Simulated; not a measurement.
The numbers below are computed, except where a source is named.
The cobalt ion Co15+, 12 electrons, occupied as [He] 2s2 2p5 3s2 3p1 (not the ground configuration).

Code: a radial shooting solver on a logarithmic mesh with Libxc functionals. Model: Dirac Kohn-Sham, LDA (Slater exchange, Perdew-Zunger correlation), spin-unpolarised, spherical densities, point nucleus; open shells fill j = l - 1/2 first.

Energy parts (eV):
part                      energy
total                 -34122.251
kinetic                34697.150
electron-nucleus      -75001.906
Hartree                 7272.644
exchange-correlation   -1090.139

Orbitals (lengths in bohr, moments of r in powers of bohr):
| orbital | occ. | eigenvalue (eV) | <r^4> | small-component weight |
|---|---|---|---|---|
| 1s1/2 | 2 | -8160.741 | 0.00004638 | 9.43e-03 |
| 2s1/2 | 2 | -1424.930 | 0.009218 | 1.84e-03 |
| 2p1/2 | 2 | -1318.212 | 0.006483 | 1.82e-03 |
| 2p3/2 | 3 | -1302.475 | 0.006773 | 1.79e-03 |
| 3s1/2 | 2 | -508.0575 | 0.3115 | 6.10e-04 |
| 3p1/2 | 1 | -473.6168 | 0.3020 | 5.87e-04 |
| 3p3/2 | 0 | -470.2399 | 0.3104 | 5.82e-04 |

The highest occupied level is 3p1/2 at -473.62 eV. The density falls to 0.001 e/bohr^3 at r = 1.50 bohr.

Run time: the calculation behind this took 0.05 s of wall time on one thread (processor not recorded).
